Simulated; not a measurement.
Values are calculated unless marked as measured or tabulated.
Species: a nucleus of charge 93.75 with 93 electrons. Configuration: [Rn] 5f4 6d1 7s2. Code: a radial shooting solver on a logarithmic mesh with Libxc functionals. Model: scalar-relativistic Kohn-Sham, LDA (Slater exchange, Perdew-Wang correlation), spin-polarised, spherical densities, finite nucleus; open shells are filled with parallel spins first (spin-orbit coupling, left out, can overturn this in heavy ions); Fermi nuclear charge, rms radius 5.7436 fm.

Normalised radial functions P(r) = r R(r), r in bohr:

r           6p up  5f down
0.002605   0.0109   0.0000
0.003587   0.0179   0.0000
0.004901   0.0286   0.0000
0.006749   0.0454   0.0000
0.00922    0.0690   0.0001
0.0127     0.1013   0.0003
0.01735    0.1373   0.0010
0.02389    0.1671   0.0030
0.0329     0.1659   0.0086
0.04494    0.1046   0.0228
0.06189   -0.0325   0.0568
0.08455   -0.1869   0.1244
0.1164    -0.2262   0.2411
0.1604    -0.0264   0.3861
0.2191     0.2672   0.4726
0.3017     0.2764   0.3734
0.4121    -0.1367   0.0271
0.5676    -0.4877  -0.4728
0.7816    -0.1846  -0.8545
1.068      0.5128  -0.9279
1.471      0.9063  -0.7400
2.009      0.7349  -0.4659
2.767      0.3459  -0.2304
3.78       0.0978  -0.0915
5.205      0.0139  -0.0257
7.168      0.0008  -0.0044
9.793      0.0000  -0.0004

6p up: eigenvalue -32.768 eV, 4 radial nodes at r = 0.0580, 0.165, 0.378, 0.853 bohr, <r> = 1.71 bohr, 90 % of the charge inside 2.47 bohr. 5f down (empty): eigenvalue -11.911 eV, 1 radial node at r = 0.420 bohr, <r> = 1.31 bohr, 90 % of the charge inside 2.10 bohr.

Time and hardware: the run behind this took 0.44 s on one thread (processor not recorded).
